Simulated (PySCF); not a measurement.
CH7AlO2, neutral, multiplicity 1. Atoms are numbered in the order given.

```xyz
11

Al    -1.0804    -0.0065    -0.4327
H     -2.2443    -0.3429     0.6064
H     -1.1155    -0.6598    -1.8907
O     -0.3264     1.5568    -0.2650
H     -0.7529     2.2835     0.1970
C      1.6768    -0.4477     0.8031
O      0.5143    -1.0357     0.1886
H      1.9352    -0.9978     1.7200
H      1.4020     0.5906     1.0207
H      2.5221    -0.4524     0.0994
H      0.7336    -1.8188    -0.3348
```
Charge 0, spin multiplicity 1.

Coordinates come from a B3LYP-D3(BJ)/def2-SVP optimisation. The structure was generated by enumeration; whether it is a known compound was not checked.

Method: PBE/pcSseg-1 (PySCF).

GIAO shieldings, no solvent; atoms listed in one row are averaged. δ = σ(ref) − σ: ¹H against TMS (σ = 31.49 ppm); ¹⁷O against H2O (σ = 334.3 ppm); ¹³C against TMS (σ = 182.0 ppm), references at their B3LYP-D3(BJ)/def2-TZVP geometries, non-relativistic.

Q: Estimate the chemical shifts. (An estimate is asked for; the answer gives what the named calculation found.)

A: 
```csv
nucleus,atoms,count,δ (ppm)
¹H,H2,1,4.68
¹H,H3,1,4.49
¹H,"H8, H9, H10",3,4.45
¹H,H11,1,1.64
¹H,H5,1,1.12
¹⁷O,O4,1,35.9
¹⁷O,O7,1,27.5
¹³C,C6,1,55.2
```
